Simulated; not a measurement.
System: C2HCl5, charge 0, singlet. C2HCl5 (SMILES ClC(Cl)C(Cl)(Cl)Cl).
B3LYP-D3(BJ)/def2-TZVP minimum from the program:
```xyz
8

C      0.9123     0.1616    -0.3933
C     -0.6055     0.0509    -0.1058
Cl    -1.3214     1.6844    -0.2244
Cl    -1.3446    -0.9733    -1.3705
Cl    -0.9262    -0.6367     1.4952
Cl     1.7233     1.2477     0.7564
Cl     1.6999    -1.4317    -0.3991
H      1.0308     0.5877    -1.3837
```
Charge 0, spin multiplicity 1.

Quantity: enthalpy of formation at 298 K (by atomisation, with harmonic B3LYP-D3(BJ) thermal terms and the atoms' measured values of the G2/97 table; no spin-orbit terms), in kJ/mol. UHF or UKS for unpaired electrons; spin-orbit terms are left out. CBS(X,Y): correlation extrapolated as X^-3, Hartree-Fock from the larger set (Q,5: extrapolated as (X+1)exp(-9√X)). Functionals run without relativity, which enters their misses. Double hybrids freeze cores in their MP2 part. 'core' is core correlation in cc-pwCVTZ (1s frozen past Ne), 'X2C' scalar relativity in cc-pVTZ-DK, both at CCSD(T).

Measured: -33.9 kcal/mol, -142.0 kJ/mol (CRC Handbook, as tabulated in the package chemicals); atomic spin-orbit terms, which the calculations lack, would raise the computed values.

Q: How far off this value is PBE/def2-TZVPD, in which direction, and which of these levels come nearer: r2SCAN/def2-TZVPD, B2PLYP/def2-TZVPD, CCSD(T)/CBS(cc-pV(Q+d)Z,cc-pV(5+d)Z) + core + X2C?

A: PBE gives -268.8 kJ/mol, 126.8 kJ/mol below it. Errors of the others: r2SCAN/def2-TZVPD -44.4; B2PLYP/def2-TZVPD 52.5; CCSD(T)/CBS(cc-pV(Q+d)Z,cc-pV(5+d)Z) + core + X2C -36.8 kJ/mol. Nearer than PBE: r2SCAN/def2-TZVPD, B2PLYP/def2-TZVPD, CCSD(T)/CBS(cc-pV(Q+d)Z,cc-pV(5+d)Z) + core + X2C. The highest level lies far from the tabulated value, which was not checked at its source: part of the gap is the missing spin-orbit terms, mostly of the five chlorine atoms, and a fault of the table is possible too. The molecule has only one distinct staggered conformer, so another conformer can't explain it.
